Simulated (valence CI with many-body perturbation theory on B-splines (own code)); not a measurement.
# E1 transitions of Cf XXXIV

Computed by valence CI with perturbative core correlation (CI+MBPT): five valence electrons over a frozen Dirac-Fock core [Kr] 4d10 4f14, a basis of 11 s, 11 p, 10 d, 8 f, 5 g, 2 h functions for each j, with the one-electron correlation potential Σ1 (screened to all orders), the two-electron term Σ2, the three-electron term Σ3, Breit, model QED; selected single and double excitations, second order for the rest, scaled by the run's own slope (own B-spline code, finite nucleus).

The last digits are not significant, and no measured levels were compared; by estimate large intervals hold to a few tenths of a per cent, small ones and those within an open d or f shell to about a per cent. Among the levels kept, up to 260 cm⁻¹ of a level comes from second order outside the variational space, and about a tenth of that is noise between levels of different J, which matters for small intervals. The list stops below the first excitations out of the core.

Lines 1 to 22 of 22 in falling wavelength, among levels below 220.94 eV, chosen from the strongest by gf and those to the six lowest levels. Wavelengths and rates use the calculated energies. Electric multipoles are in the length gauge, E1 and E2 with the static RPA response of the core. Weak lines are less certain than strong ones. Lines between different terms over intervals too small for the method are left out, as are lines whose strength nearly cancels. The highest levels of a list are the least certain.

Levels are named by their leading jj configuration (3d3/2^4 stands for four electrons in 3d with j = 3/2), which in mixed levels can hold well under half, so a name can repeat and another be missing.

| λ vac (nm) | Upper | Lower | A (s⁻¹) | log gf | Branch % |
| --- | --- | --- | --- | --- | --- |
| 97.80 | (5s^2 5p1/2^2 5d3/2) J=3/2 | (5s^2 5p1/2 5p3/2^2) J=1/2 | 2.16e+04 | -4.91 | 0.0 |
| 71.09 | (5s^2 5p1/2^2 5d3/2) J=3/2 | (5s^2 5p1/2 5p3/2^2) J=5/2 | 1.20e+06 | -3.44 | 0.0 |
| 61.53 | (5s^2 5p3/2^3) J=3/2 | (5s 5p1/2^2 5p3/2^2) J=3/2 | 2.79e+06 | -3.20 | 9.8 |
| 58.75 | (5s^2 5p3/2^3) J=3/2 | (5s 5p1/2^2 5p3/2^2) J=1/2 | 9.08e+05 | -3.73 | 3.2 |
| 58.74 | (5s^2 5p1/2^2 5d3/2) J=3/2 | (5s^2 5p1/2 5p3/2^2) J=3/2 | 4.98e+04 | -4.99 | 0.0 |
| 39.77 | (5s^2 5p3/2^3) J=3/2 | (5s 5p1/2^2 5p3/2^2) J=5/2 | 1.59e+06 | -3.82 | 5.6 |
| 30.38 | (5s^2 5p1/2^2 5d5/2) J=5/2 | (5s^2 5p1/2 5p3/2^2) J=5/2 | 1.79e+07 | -2.83 | 0.0 |
| 27.88 | (5s^2 5p1/2^2 5d5/2) J=5/2 | (5s^2 5p1/2 5p3/2^2) J=3/2 | 1.70e+07 | -2.92 | 0.0 |
| 18.56 | (5s^2 5p3/2^3) J=3/2 | (5s^2 5p1/2^2 5d5/2) J=5/2 | 6.08e+05 | -4.90 | 2.1 |
| 16.22 | (5s 5p1/2^2 5p3/2^2) J=5/2 | (5s^2 5p1/2 5p3/2^2) J=5/2 | 9.40e+09 | -0.65 | 4.0 |
| 15.47 | (5s 5p1/2^2 5p3/2^2) J=5/2 | (5s^2 5p1/2 5p3/2^2) J=3/2 | 1.32e+10 | -0.55 | 5.7 |
| 15.16 | (5s 5p1/2^2 5p3/2^2) J=1/2 | (5s^2 5p1/2 5p3/2^2) J=1/2 | 2.94e+10 | -0.69 | 6.8 |
| 14.99 | (5s 5p1/2^2 5p3/2^2) J=3/2 | (5s^2 5p1/2 5p3/2^2) J=1/2 | 1.16e+07 | -3.81 | 0.0 |
| 14.17 | (5s 5p1/2^2 5p3/2^2) J=3/2 | (5s^2 5p1/2 5p3/2^2) J=5/2 | 3.52e+10 | -0.37 | 4.0 |
| 13.75 | (5s^2 5p3/2^3) J=3/2 | (5s^2 5p1/2^2 5d3/2) J=3/2 | 1.63e+06 | -4.73 | 5.7 |
| 13.75 | (5s 5p1/2^2 5p3/2^2) J=1/2 | (5s^2 5p1/2 5p3/2^2) J=3/2 | 9.53e+07 | -3.27 | 0.0 |
| 13.60 | (5s 5p1/2^2 5p3/2^2) J=3/2 | (5s^2 5p1/2 5p3/2^2) J=3/2 | 1.11e+10 | -0.91 | 1.3 |
| 10.06 | (5s^2 5p1/2^2 5d3/2) J=3/2 | (5s^2 5p1/2^2 5p3/2) J=3/2 | 2.72e+10 | -0.78 | 100.0 |
| 8.456 | (5s^2 5p1/2^2 5d5/2) J=5/2 | (5s^2 5p1/2^2 5p3/2) J=3/2 | 3.11e+11 | 0.30 | 100.0 |
| 6.802 | (5s 5p1/2^2 5p3/2^2) J=5/2 | (5s^2 5p1/2^2 5p3/2) J=3/2 | 2.11e+11 | -0.06 | 90.3 |
| 6.446 | (5s 5p1/2^2 5p3/2^2) J=1/2 | (5s^2 5p1/2^2 5p3/2) J=3/2 | 4.00e+11 | -0.30 | 93.1 |
| 6.414 | (5s 5p1/2^2 5p3/2^2) J=3/2 | (5s^2 5p1/2^2 5p3/2) J=3/2 | 8.26e+11 | 0.31 | 94.7 |

The calculation behind this took 2 min on one thread of Arm Neoverse V2. The host was shared with other jobs.
